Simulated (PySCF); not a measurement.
A GIAO shielding run with PySCF 2.14.0 with density-fitted response routines (density fitting, non-relativistic, gas phase) on SMILES C#C[SiH2][AsH2], C$_{2}$H$_{5}$AsSi:

```
$ OMP_NUM_THREADS=1 python probes_run.py task.json out

{"job": {"kind": "nmr", "xc": "PBE0", "basis": "STO-3G", "pop": true}, "charge": 0, "multiplicity": 1}
C     -2.195157     0.459459     1.260049
C     -1.245640    -0.088453     0.731102
Si     0.218669    -0.853172    -0.062715
As     2.000893     0.703703     0.078174
H     -3.041813     0.934252     1.723554
H      0.601377    -2.084556     0.689302
H     -0.129381    -1.224078    -1.465871
H      2.829546    -0.084553    -0.934192
H      1.381816     1.572559    -1.012133
```

Hardware: 1 thread of an Arm Neoverse V1, shared host. The job also computes population analyses, field gradients.

(1) How large is the calculation?

(2) How long does it take, and how much memory does it need?

(3) And these other runs on the same molecule and hardware: GIAO shielding at B3LYP/pcSseg-2; GIAO shielding at B97-D/pcSseg-2; GIAO shielding at BLYP/pcSseg-2; GIAO shielding at BP86/pcSseg-2; GIAO shielding at HF/pcSseg-2; GIAO shielding at KT2/pcSseg-2?

Answers

(1) 64 electrons, 42 basis functions and 634 auxiliary functions.

(2) 2.7 s of wall time, with 10 SCF cycles and 5 response iterations; peak memory 0.37 GiB. Times on a shared host scatter by some tens of per cent.

(3) B3LYP/pcSseg-2: 248 functions, 23 s; B97-D/pcSseg-2: 248 functions, 31 s; BLYP/pcSseg-2: 248 functions, 31 s; BP86/pcSseg-2: 248 functions, 31 s; HF/pcSseg-2: 248 functions, 16 s; KT2/pcSseg-2: 248 functions, 31 s.
